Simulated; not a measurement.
A nudged elastic band was laid between two geometries of C2H7Ga + FH (12 atoms, charge 0, multiplicity 1).

Level of theory: RKS PBE/def2-mTZVP.

```
movable images  : 9
climbing image  : yes
spring          : 5.0 eV/Å²
optimiser       : quadratic models (default)
start path      : through a guess of the saddle point
force threshold : 0.05 eV/Å
iteration limit : 60
end points      : relaxed
```

Image 0:

```xyz
12
Properties=species:S:1:pos:R:3
Ga -0.084 0.299 0.199
H 0.594 1.212 1.387
C 0.257 0.926 -1.646
C -1.291 -1.140 0.823
H 1.849 0.281 1.388
F 2.240 -0.504 0.975
H -0.039 1.980 -1.755
H 1.335 0.867 -1.858
H -0.279 0.333 -2.399
H -2.150 -0.708 1.360
H -0.759 -1.793 1.530
H -1.674 -1.753 -0.003
```

Image 10:

```xyz
12
Properties=species:S:1:pos:R:3
Ga 0.198 -0.447 -0.257
H 1.118 1.675 2.125
C 0.300 0.864 -1.728
C -1.274 -1.242 0.791
H 1.579 1.110 1.938
F 1.816 -1.094 0.218
H -0.189 1.808 -1.448
H 1.348 1.068 -1.983
H -0.211 0.481 -2.623
H -2.064 -0.508 1.002
H -0.891 -1.645 1.737
H -1.730 -2.070 0.227
```

Problem. Which bonds break or form, and what moves?

Solution. Bonds broken: Ga1–H2, H5–F6. Bonds formed: Ga1–F6, H2–H5. C2H7Ga + FH becomes C2H6FGa + H2.

Problem. Give the energies along the band, and the barrier.

Solution. The forces met the threshold. The highest image is number 4 of 0 to 10, 0.170 eV above the first end and 0.998 eV above the last; the last end lies 0.828 eV below the first. A vibrational analysis at the climbing image gives one clearly imaginary mode, 748i cm⁻¹: a first-order saddle point. The orbitals stay closed-shell, which can raise the energy where a bond breaks towards radicals; this wasn't checked here.

| image | path coordinate (Å) | energy (eV) | Ga1–H2 (Å) | H5–F6 (Å) | Ga1–F6 (Å) |
| --- | --- | --- | --- | --- | --- |
| 0 | 0.00 | 0.000 | 1.64 | 0.97 | 2.58 |
| 1 | 0.29 | 0.000 | 1.64 | 0.97 | 2.56 |
| 2 | 0.58 | 0.006 | 1.65 | 0.98 | 2.49 |
| 3 | 0.87 | 0.057 | 1.69 | 1.01 | 2.31 |
| 4 | 1.16 | 0.170 | 1.80 | 1.18 | 2.12 |
| 5 | 1.53 | -0.193 | 1.99 | 1.55 | 1.94 |
| 6 | 1.90 | -0.603 | 2.25 | 1.91 | 1.84 |
| 7 | 2.27 | -0.768 | 2.54 | 2.25 | 1.82 |
| 8 | 2.64 | -0.820 | 2.84 | 2.59 | 1.81 |
| 9 | 3.00 | -0.828 | 3.13 | 2.89 | 1.81 |
| 10 | 3.37 | -0.828 | 3.32 | 2.81 | 1.81 |

Problem. What is the geometry of the highest image?

Solution. 
```xyz
12
Properties=species:S:1:pos:R:3
Ga 0.071 0.077 0.108
H 0.814 1.089 1.401
C 0.316 0.961 -1.637
C -1.263 -1.144 0.895
H 1.560 0.353 1.266
F 1.975 -0.614 0.736
H -0.233 1.914 -1.668
H 1.381 1.176 -1.800
H -0.048 0.332 -2.461
H -2.134 -0.583 1.265
H -0.821 -1.688 1.740
H -1.619 -1.873 0.154
```

Problem. What are the harmonic wavenumbers there?

Solution. 748i, 50, 57, 131, 137, 160, 407, 462, 525, 594, 682, 724, 769, 807, 1034, 1145, 1223, 1228, 1434, 1435, 1438, 1443, 1623, 1692, 2977, 2978, 3052, 3053, 3068, 3070 cm⁻¹.

The band took 9 iterations and about 7 core-minutes.

Time of the run: 3.6 min on 2 threads of Arm Neoverse V1 (shared host), peak memory 0.16 GiB.
